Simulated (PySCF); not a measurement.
# Basis-set dependence of MgAt at PBE0

PySCF, UKS reference; doublet, unpaired electrons σ ↑; De to Mg + At without counterpoise correction.

```
                     basis                           relativity  functions  Re (Å)  ωe (cm⁻¹)  De (eV)  μ (D)
        cc-pVDZ/cc-pVDZ-PP  scalar-relativistic core potentials         41   2.688        285     2.05  -3.00
                  def2-SVP  scalar-relativistic core potentials         44   2.703        279     2.04  -3.00
aug-cc-pVDZ/aug-cc-pVDZ-PP  scalar-relativistic core potentials         59   2.690        282     2.07  -3.11
```

(1) How does each smaller set differ from the one with most functions, aug-cc-pVDZ/aug-cc-pVDZ-PP?

A positive dipole means Mg(−)At(+). Spin–orbit coupling is left out, which matters for elements this heavy, above all for dissociation energies. The state is the lowest determinant that a PBE0 search found; another state may lie lower at other levels.

## Answers

(1) cc-pVDZ/cc-pVDZ-PP: -0.2 pm, +1.1 % in ωe, -0.02 eV in De; def2-SVP: +1.3 pm, -1.1 % in ωe, -0.03 eV in De. All at PBE0; the set with most functions is neither the basis-set limit nor always the best.
